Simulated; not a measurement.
Reactions of C3H7Al (`C=[C](C)[AlH2]`).

Gas-phase electronic energies from the program, PBE0-D4/def2-TZVP geometries. CCSD(T)/CBS is the MP2 limit (def2-TZVPP, def2-QZVPP) plus CCSD(T) − MP2 in def2-TZVPP, frozen cores. This one scheme is used for every species, atoms too. DFT in def2-TZVPP. B3LYP here is the variant with VWN-RPA as its local correlation; programs differ in this. No spin–orbit coupling; open shells (•) take unrestricted orbitals. Spin–orbit coupling would lower the free atoms: a little for Al, C. One conformer a species, not always the lowest. Close contacts that the SMILES don't draw, and that count in the energies: S···Al 2.50 Å in `[AlH2][CH](S)O[SiH3]`.

```csv
reaction,B3LYP-D4 (kJ/mol)
`C=[C](C)[AlH2]` + `C[SiH2]BN` → `C[SiH2]B[NH][AlH2]` + `C=CC`,-71
`C=[C](C)[AlH2]` + `FC1O[SiH2]1` → `[AlH2][CH]1O[SiH2]1` + `C=C(C)F`,-14
`C=[C](C)[AlH2]` + `CC1C=C1` → `C[C]1([AlH2])C=C1` + `C=CC`,19
`C=[C](C)[AlH2]` → `[CH3][Al]1[CH2][CH2]1`,46
`C=[C](C)[AlH2]` → Al• + 3 C• + 7 H•,4028
`C=[C](C)[AlH2]` + `C#C[SiH](F)CF` → `FC[SiH](F)[AlH2]` + `C#CC(=C)C`,52
`C=[C](C)[AlH2]` → `C=[CH][AlH][CH3]`,-37
`C=[C](C)[AlH2]` + `OC(S)O[SiH3]` → `[AlH2][CH](S)O[SiH3]` + `C=C(C)O`,-20
`C=[C](C)[AlH2]` + `O=CC1(O)CC1` → `O[C]1([AlH2])CC1` + `C=C(C)C=O`,16
`C=[C](C)[AlH2]` → `C[CH]1[CH2][AlH]1`,95
```

Problem. Give the CCSD(T)/CBS values in the same order. (An estimate is asked.)

Solution. The program gave: -71, -15, 17, 38, 4021, 60, -39, -14, 15, 87 kJ/mol.

Largest T1 diagnostic: 0.018, for Al•.

Wall-clock times of runs on species here (7 to 14 atoms): PBE0-D4/def2-TZVPP single point (21 runs), 1.2 to 5.5 s each; MP2/def2-QZVPP single point (21 runs), 7.5 to 37 s each; PBE0-D4/def2-TZVP relaxation (21 runs), 11 to 43 s each; PBE0-D4/def2-TZVP vibrational analysis (17 runs), 38 s to 4.1 min each. They ran on 2 to 4 threads of various AMD EPYC, Arm Neoverse and Intel Xeon processors (where recorded). Some hosts were shared, and the program was a development build.
